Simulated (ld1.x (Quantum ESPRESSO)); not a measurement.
Building the RRKJ potential for Al (Z = 13) (PBEsol, scalar-relativistic).

aluminium, norm-conserving RRKJ (Kleinman–Bylander form), made with ld1.x (Quantum ESPRESSO) 7.5 (PBEsol, scalar-relativistic). Core [Ne], reference 3s2 3p0 (charge +1). Waves: 3s (bound): rc 2.20 bohr; 3p (bound, empty): rc 1.70 bohr. Local part: all-electron potential smoothed inside 1.70 bohr (lloc = -1). Core correction: Bessel-smoothed model core inside 1.25 bohr.

All-electron outer shells of the reference configuration (PBEsol, scalar-relativistic, ld1.x):

| shell | level (eV) | outermost node (bohr) | outermost maximum (bohr) |
| --- | --- | --- | --- |
| 3s | -14.77 | 0.80 | 2.01 |
| 3p | -9.03 | 0.81 | 2.39 |

(1) Is a potential produced?

## Answers

(1) No. ld1.x (Quantum ESPRESSO) 7.5 stopped with "compute_phi: phi has nodes before r_c": the RRKJ expansion in Bessel functions gave a pseudo-wave with a node inside its radius. Before that it printed "This function has    1 nodes for 0 < r <    2.193".

Cost: the run behind this lasted 0.08 s of wall time on one thread (processor not recorded).
